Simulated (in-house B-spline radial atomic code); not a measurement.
Successive ionisation energies of americium; each step leads to the configuration of the next row (after the last: [Ar] 3d3/2(4)). Dirac energy differences include first-order Breit, QED and recoil terms. NIST's values go from ground level to ground level; the uncertainty of those that are theory runs from under 0.1 % in few-electron ions to several per cent in heavy many-electron ones. Computed with an all-electron radial atomic-structure program (B-spline basis): Dirac-Hartree-Fock, jj configuration that fills j = l - 1/2 first, finite nuclei.

A number in brackets counts the electrons of a j subshell.

```json
{"ion": "Am54+", "configuration": "[Kr] 4d3/2(4) 4d5/2(1)", "ionisation energy (eV)": "3251.4", "tabulated value (eV)": "3251", "tabulated kind": "tabulated theory", "computed minus tabulated (eV)": "0", "highest orbital": "4d5/2", "largest mean radius (bohr)": "0.30437"}
{"ion": "Am55+", "configuration": "[Kr] 4d3/2(4)", "ionisation energy (eV)": "3401.3", "tabulated value (eV)": "3402", "tabulated kind": "tabulated theory", "computed minus tabulated (eV)": "-1", "highest orbital": "4d3/2", "largest mean radius (bohr)": "0.30316"}
{"ion": "Am56+", "configuration": "[Kr] 4d3/2(3)", "ionisation energy (eV)": "3480.6", "tabulated value (eV)": "3479", "tabulated kind": "tabulated theory", "computed minus tabulated (eV)": "2", "highest orbital": "4d3/2", "largest mean radius (bohr)": "0.30186"}
{"ion": "Am57+", "configuration": "[Kr] 4d3/2(2)", "ionisation energy (eV)": "3560.6", "tabulated value (eV)": "3563", "tabulated kind": "tabulated theory", "computed minus tabulated (eV)": "-2", "highest orbital": "4d3/2", "largest mean radius (bohr)": "0.30056"}
{"ion": "Am58+", "configuration": "[Kr] 4d3/2(1)", "ionisation energy (eV)": "3641.2", "tabulated value (eV)": "3641", "tabulated kind": "tabulated theory", "computed minus tabulated (eV)": "0", "highest orbital": "4d3/2", "largest mean radius (bohr)": "0.29927"}
{"ion": "Am59+", "configuration": "[Ar] 3d10 4s2 4p6", "ionisation energy (eV)": "3956.5", "tabulated value (eV)": "3956", "tabulated kind": "tabulated theory", "computed minus tabulated (eV)": "1", "highest orbital": "4p3/2", "largest mean radius (bohr)": "0.29799"}
{"ion": "Am60+", "configuration": "[Ar] 3d10 4s2 4p1/2(2) 4p3/2(3)", "ionisation energy (eV)": "4034.5", "tabulated value (eV)": "4033", "tabulated kind": "tabulated theory", "computed minus tabulated (eV)": "1", "highest orbital": "4p3/2", "largest mean radius (bohr)": "0.29665"}
{"ion": "Am61+", "configuration": "[Ar] 3d10 4s2 4p1/2(2) 4p3/2(2)", "ionisation energy (eV)": "4112.9", "tabulated value (eV)": "4115", "tabulated kind": "tabulated theory", "computed minus tabulated (eV)": "-2", "highest orbital": "4p3/2", "largest mean radius (bohr)": "0.29547"}
{"ion": "Am62+", "configuration": "[Ar] 3d10 4s2 4p1/2(2) 4p3/2(1)", "ionisation energy (eV)": "4191.7", "tabulated value (eV)": "4191", "tabulated kind": "tabulated theory", "computed minus tabulated (eV)": "1", "highest orbital": "4p3/2", "largest mean radius (bohr)": "0.2943"}
{"ion": "Am63+", "configuration": "[Ar] 3d10 4s2 4p1/2(2)", "ionisation energy (eV)": "4641.9", "tabulated value (eV)": "4642", "tabulated kind": "tabulated theory", "computed minus tabulated (eV)": "0", "highest orbital": "4p1/2", "largest mean radius (bohr)": "0.27385"}
{"ion": "Am64+", "configuration": "[Ar] 3d10 4s2 4p1/2(1)", "ionisation energy (eV)": "4732.1", "tabulated value (eV)": "4733", "tabulated kind": "tabulated theory", "computed minus tabulated (eV)": "-1", "highest orbital": "4p1/2", "largest mean radius (bohr)": "0.27297"}
{"ion": "Am65+", "configuration": "[Ar] 3d10 4s2", "ionisation energy (eV)": "4958.2", "tabulated value (eV)": "4960", "tabulated kind": "tabulated theory", "computed minus tabulated (eV)": "-2", "highest orbital": "4s1/2", "largest mean radius (bohr)": "0.27209"}
{"ion": "Am66+", "configuration": "[Ar] 3d10 4s1", "ionisation energy (eV)": "5047.3", "tabulated value (eV)": "5050", "tabulated kind": "tabulated theory", "computed minus tabulated (eV)": "-3", "highest orbital": "4s1/2", "largest mean radius (bohr)": "0.27103"}
{"ion": "Am67+", "configuration": "[Ar] 3d10", "ionisation energy (eV)": "8045.2", "tabulated value (eV)": "8040", "tabulated kind": "tabulated theory", "computed minus tabulated (eV)": "5", "highest orbital": "3d5/2", "largest mean radius (bohr)": "0.14577"}
{"ion": "Am68+", "configuration": "[Ar] 3d3/2(4) 3d5/2(5)", "ionisation energy (eV)": "8222.3", "tabulated value (eV)": "8210", "tabulated kind": "tabulated theory", "computed minus tabulated (eV)": "12", "highest orbital": "3d5/2", "largest mean radius (bohr)": "0.14515"}
{"ion": "Am69+", "configuration": "[Ar] 3d3/2(4) 3d5/2(4)", "ionisation energy (eV)": "8400.9", "tabulated value (eV)": "8390", "tabulated kind": "tabulated theory", "computed minus tabulated (eV)": "11", "highest orbital": "3d5/2", "largest mean radius (bohr)": "0.14454"}
{"ion": "Am70+", "configuration": "[Ar] 3d3/2(4) 3d5/2(3)", "ionisation energy (eV)": "8581.1", "tabulated value (eV)": "8590", "tabulated kind": "tabulated theory", "computed minus tabulated (eV)": "-9", "highest orbital": "3d5/2", "largest mean radius (bohr)": "0.14392"}
{"ion": "Am71+", "configuration": "[Ar] 3d3/2(4) 3d5/2(2)", "ionisation energy (eV)": "8762.9", "tabulated value (eV)": "8770", "tabulated kind": "tabulated theory", "computed minus tabulated (eV)": "-7", "highest orbital": "3d5/2", "largest mean radius (bohr)": "0.14331"}
{"ion": "Am72+", "configuration": "[Ar] 3d3/2(4) 3d5/2(1)", "ionisation energy (eV)": "8946.2", "tabulated value (eV)": "8950", "tabulated kind": "tabulated theory", "computed minus tabulated (eV)": "-4", "highest orbital": "3d5/2", "largest mean radius (bohr)": "0.14271"}
```

Problem. Where is the largest jump?

Solution. From Am66+ to Am67+, by a factor of 1.59 (5047.3 to 8045.2 eV); the highest orbital goes from 4s1/2 to 3d5/2.

Timing: 20 timed runs behind this took 0.18 to 1.1 s of wall time each (median 0.45 s), on one thread (processor not recorded).
